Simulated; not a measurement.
All-electron atom: Es LXIV in [Kr] (the NIST ground configuration).

All-electron calculation, Dirac Kohn-Sham, BLYP, spin-unpolarised, spherical densities, finite nucleus; Fermi nuclear charge, rms radius 5.85 fm (estimated from 0.836 A^(1/3) + 0.57 fm). Program: a radial shooting solver on a logarithmic mesh with Libxc functionals.

Energy parts (eV):
| part | energy |
|---|---|
| total | -833270.85 |
| kinetic | 1088970.77 |
| electron-nucleus | -2051414.72 |
| Hartree | 139913.23 |
| exchange-correlation | -10740.13 |

Orbitals (lengths in bohr, moments of r in powers of bohr):
| orbital | occ. | eigenvalue (eV) | <1/r> |
|---|---|---|---|
| 1s1/2 | 2 | -142447.0 | 140.5 |
| 2s1/2 | 2 | -30467.24 | 36.23 |
| 2p1/2 | 2 | -29630.67 | 36.27 |
| 2p3/2 | 4 | -24069.86 | 24.86 |
| 3s1/2 | 2 | -10550.46 | 13.26 |
| 3p1/2 | 2 | -10173.93 | 13.19 |
| 3p3/2 | 4 | -8822.530 | 10.16 |
| 3d3/2 | 4 | -8249.641 | 10.03 |
| 3d5/2 | 6 | -7984.101 | 9.474 |
| 4s1/2 | 2 | -5055.432 | 6.304 |
| 4p1/2 | 2 | -4885.905 | 6.229 |
| 4p3/2 | 4 | -4423.201 | 5.169 |

The highest occupied level is 4p3/2 at -4423.2 eV. The density falls to 0.001 e/bohr^3 at r = 0.74 bohr.

The run behind this took 0.07 s of wall time on one thread (processor not recorded).
